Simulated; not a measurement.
Problem. The mean radii <r> (bohr) of the occupied orbitals of an atom or ion are listed with their occupations. Calculated with a radial shooting solver on a logarithmic mesh with Libxc functionals: scalar-relativistic Kohn-Sham, BLYP, spin-polarised, spherical densities, point nucleus.

orbital  occ.      <r>
1s up       1  0.01256
1s down     1  0.01256
2s up       1  0.05235
2s down     1  0.05235
2p up       3  0.04946
2p down     3  0.04946
3s up       1   0.1289
3s down     1   0.1289
3p up       3   0.1317
3p down     2   0.1318

Name the element and its charge. Open shells, if any, are filled with parallel spins first.

Solution. Z = 97, berkelium, charge +80: Bk80+ in [Ne] 3s2 3p5. The 1s radius gives Z: for a bare nucleus <r> = (2 gamma + 1)/(2Z) with gamma = sqrt(1 - (Z/c)^2), 0.01244 bohr for Z = 97, and screening makes it slightly larger (0.01256 here). The occupations add up to 17, and the charge is Z minus that.

Time and hardware: the run behind this took 0.11 s of wall time on one thread (processor not recorded).
